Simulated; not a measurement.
Species: U XVII. Configuration: [Xe] 4f14 5d8 (the NIST ground configuration).

Method: scalar-relativistic Kohn-Sham, PBEsol, spin-polarised, spherical densities, finite nucleus; open shells are filled with parallel spins first (spin-orbit coupling, left out, can overturn this in heavy ions); Fermi nuclear charge, rms radius 5.8571 fm; computed with a radial shooting solver on a logarithmic mesh with Libxc functionals.

Energy parts (eV):
| part | energy |
|---|---|
| total | -758607.53 |
| kinetic | 891103.15 |
| electron-nucleus | -1897026.31 |
| Hartree | 259670.21 |
| exchange-correlation | -12354.59 |

Orbitals (lengths in bohr, moments of r in powers of bohr; r(max) is where P^2 peaks; r(90%) holds 90 % of the orbital's charge):
orbital  occ.  eigenvalue (eV)    r(max)  r(90%)      <r^2>      <r>
1s up       1        -116180.3  0.008134  0.0253  0.0002621  0.01366
1s down     1        -116180.3  0.008134  0.0253  0.0002621  0.01366
2s up       1        -21967.21   0.04833  0.0896   0.003915  0.05734
2s down     1        -21966.74   0.04833  0.0896   0.003915  0.05734
2p up       3        -18317.58   0.04127  0.0874   0.003497  0.05340
2p down     3        -18317.18   0.04127  0.0874   0.003497  0.05340
3s up       1        -5766.004    0.1368   0.217    0.02506   0.1479
3s down     1        -5765.779    0.1368   0.217    0.02506   0.1479
3p up       3        -4752.083    0.1395   0.228    0.02685   0.1521
3p down     3        -4751.841    0.1395   0.228    0.02685   0.1521
3d up       5        -3868.853    0.1140   0.214    0.02235   0.1383
3d down     5        -3868.489    0.1140   0.214    0.02235   0.1383
4s up       1        -1684.157    0.3044   0.457     0.1155   0.3200
4s down     1        -1683.720    0.3044   0.457     0.1155   0.3200
4p up       3        -1352.119    0.3251   0.497     0.1346   0.3444
4p down     3        -1351.701    0.3252   0.497     0.1346   0.3444
4d up       5        -1017.078    0.3280   0.528     0.1466   0.3570
4d down     5        -1016.587    0.3281   0.528     0.1465   0.3570
4f up       7        -662.2294    0.2845   0.545     0.1451   0.3524
4f down     7        -661.6980    0.2845   0.545     0.1449   0.3522
5s up       1        -589.8760    0.6289   0.922     0.4805   0.6565
5s down     1        -587.8474    0.6282   0.922     0.4795   0.6557
5p up       3        -483.5834    0.6947    1.03     0.5936   0.7288
5p down     3        -481.2871    0.6939    1.03     0.5929   0.7283
5d up       5        -368.8948    0.7723    1.17     0.7591   0.8218
5d down     3        -366.5063    0.7717    1.18     0.7598   0.8220
6s up       0        -282.8892     1.209    1.69      1.655    1.222
6s down     0        -281.4132     1.211    1.69      1.664    1.226
6p up       0        -243.5466     1.349    1.88      2.040    1.356
6p down     0        -242.3686     1.352    1.88      2.051    1.360

The highest occupied level is 5d down at -366.51 eV. The electron density at the nucleus is 6.754e+06 e/bohr^3 (large components only). Summed over all electrons, <r^2> = 15.59 bohr^2, which gives a Langevin (diamagnetic) susceptibility term of -12.3 x 10^-6 cm^3/mol. For comparison, the ionisation energy in NIST's Atomic Spectra Database is 375 eV (theoretical). In exact Kohn-Sham theory the highest level is minus the ionisation energy; the functional's error, spin-orbit coupling or QED terms that a run lacks, the filling of open shells and the uncertainty of a tabulated value can all part the two. The spin density at the nucleus is -35.65 e/bohr^3 (1s -1.34, 2s -8.92, 3s 0.43, 4s 7.35, 5s -33.17).

Timing: the calculation behind this took 0.3 s (wall time) on one thread (processor not recorded).
